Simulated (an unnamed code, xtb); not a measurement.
One start, two levels: C4H8Cl2 (intended: SMILES CC(CCl)CCl), bond C5-H13 stretched by 0.9 A.

```xyz
14

C     -1.1552     0.5925     0.7630
C     -0.3175    -0.3320    -0.1314
C      0.1896     0.4149    -1.3831
Cl     1.2941     1.7661    -0.9934
C      0.8226    -0.9786     0.6776
Cl     1.6449    -2.2591    -0.2555
H     -0.5282     1.3980     1.2007
H     -1.9778     1.0543     0.1764
H     -1.6107     0.0101     1.5923
H     -0.9903    -1.1472    -0.4795
H     -0.6752     0.8241    -1.9476
H      0.7186    -0.2877    -2.0602
H      2.1750     0.3957     1.2462
H      0.4099    -1.4510     1.5946
```
Charge 0, spin multiplicity 1.

With GFN2-xTB as run in xtb the first stationary point (minimum) lies 75.1 kcal/mol below the start; the intended bonds are there; point group C1.

Q: What does B3LYP (VWN5)-D3(BJ)/def2-TZVP, restricted as run in the unnamed code give from the same start?

A: The same connectivity: the first stationary point (minimum) lies 83.2 kcal/mol below the start; the intended bonds are there; point group C1.
Distances (Å): C1–C2 1.530, C1–H7 1.091, C1–H8 1.091, C1–H9 1.091, C2–C3 1.522, C2–C5 1.522, C2–H10 1.096, C3–Cl4 1.812, C3–H11 1.087, C3–H12 1.086, C5–Cl6 1.808, C5–H13 1.087, C5–H14 1.087; angles (°): C2–C1–H7 111.1, C2–C1–H8 110.6, C2–C1–H9 110.8, H7–C1–H8 107.9, H7–C1–H9 108.4, H8–C1–H9 108.0, C1–C2–C3 112.7, C1–C2–C5 109.6, C1–C2–H10 108.5, C3–C2–C5 113.0, C3–C2–H10 105.0, C5–C2–H10 107.6, C2–C3–Cl4 112.9, C2–C3–H11 110.8 (the first ones only).  Bonds are judged by distance (1.2 times the sum of covalent radii, 1.32 for bridging hydrogen, 1.5 where pieces are held stiffly; atoms across a flat four-ring of two O, N, S or halogen bridges, and doubly bridged s-block atoms, are not joined).
